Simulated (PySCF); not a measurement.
# Predicted spectroscopic data

All values are calculated (PySCF): GFN2-xTB geometry, σ from GIAO-PBE0/pcSseg-1. One conformer, non-relativistic, equivalent nuclei averaged, in vacuum.

δ = σ(ref) − σ, references computed at the same level: 1H (σref 31.72) and 13C (σref 186.93) against TMS. Splittings of carbon signals by F and P are missing where no couplings were computed. Where no couplings were computed, multiplicities follow the n + 1 count of equivalent neighbours, and m marks all less simple cases (inequivalent or close neighbours, rings, F or P nearby). Shifts are as computed. Against solution values, carbons near 30 ppm lie about +3 ppm off and those near 130 ppm about +5 ppm. Of 1211 compounds with measured shifts, 218 miss one by over three times the rms of a fit or turn the order of signals round; such compounds aren't used in these exercises.

Compound 1 (C$_{7}$H$_{11}$FSi). 1H NMR (400 MHz, computed): δ 6.54 (m, 1H), 5.10 (m, 1H), 4.60 (m, 2H), 2.55 (sept, 1H), 1.12 (d, 6H). 13C{1H} NMR (computed): δ 189.3 (C), 176.7 (C), 129.0 (CH), 110.2 (CH), 42.6 (CH), 23.4 (CH3). Structure: `CC(C)C1=C[SiH2]C(F)=C1`.

Compound 2 (C$_{4}$H$_{11}$N$_{3}$Si$_{2}$). 1H NMR (400 MHz, computed): δ 7.98 (s, 1H), 5.66 (sept, 1H), 4.61 (s, 3H), 0.64 (d, 6H). 13C{1H} NMR (computed): δ 147.5, 133.4, -0.4. Structure: `[SiH3]C1=CN=NN1[SiH](C)C`.

Time and hardware: of two timed runs behind this (PBE0/pcSseg-1 NMR shielding; inputs of 20 atoms), the shorter took 70 s of wall time and the longer 1.9 min, on one thread of Arm Neoverse N1 (where recorded). Some hosts were shared with other jobs.
